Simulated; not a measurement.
Stepwise reaction of `[F][Ga]([F])[SH]` with methanol, as a gas-phase model of exchange steps in deposition or etching. ΔE in kJ/mol.

Gas-phase electronic energies from the program, PBE0-D4/def2-TZVP geometries. CCSD(T)/CBS adds triple-zeta CCSD(T) − MP2 to the extrapolated MP2 energy (def2 sets, frozen cores). This one scheme is used for every species. Functionals use def2-TZVPP. B3LYP here is the variant with VWN-RPA as its local correlation; programs differ in this. For Ga outer-core shells are correlated without core-valence functions, which leaves a few kJ/mol of doubt a bond. Scalar relativity is left out up to krypton. Each species was taken in one conformer, which may not be the lowest.

```json
{"step": "1", "reaction": "`[F][Ga]([F])[SH]` + CH₃OH → `C[O][Ga]([F])[SH]` + H–F", "PBE-D4": "26.2", "B3LYP-D4": "26.5", "ωB97M-V": "28.8", "CCSD(T)/CBS": "18.8"}
{"step": "2", "reaction": "`C[O][Ga]([F])[SH]` + CH₃OH → `C[O][Ga]([SH])[O]C` + H–F", "PBE-D4": "32.4", "B3LYP-D4": "32.9", "ωB97M-V": "35.5", "CCSD(T)/CBS": "25.6"}
```

Q: By hand: ΔE of the 2 steps together at CCSD(T)/CBS.

A: (18.8) + (25.6) = 44.4 kJ/mol, or 22.2 kJ/mol a step.

In ΔE each step is higher than the one before. All are uphill at CCSD(T)/CBS. PBE-D4 differs from CCSD(T)/CBS by 6.8 to 7.4 kJ/mol a step. Isolated molecules leave out the surface, adducts and barriers. Largest T1 diagnostic: 0.014.

Wall times of runs on species here (2 to 13 atoms): PBE-D4/def2-TZVPP single point (5 runs), 0.2 to 3.4 s each on 2 threads, plus one NVIDIA H100 GPU for one of the runs; PBE0-D4/def2-TZVP vibrational analysis (4 runs), 1.2 to 81 s each on 2 threads, plus one NVIDIA H100 GPU for one of the runs. The processor was AMD EPYC 7R13 (where recorded). Some hosts and some GPUs were shared, and the program was a development build.
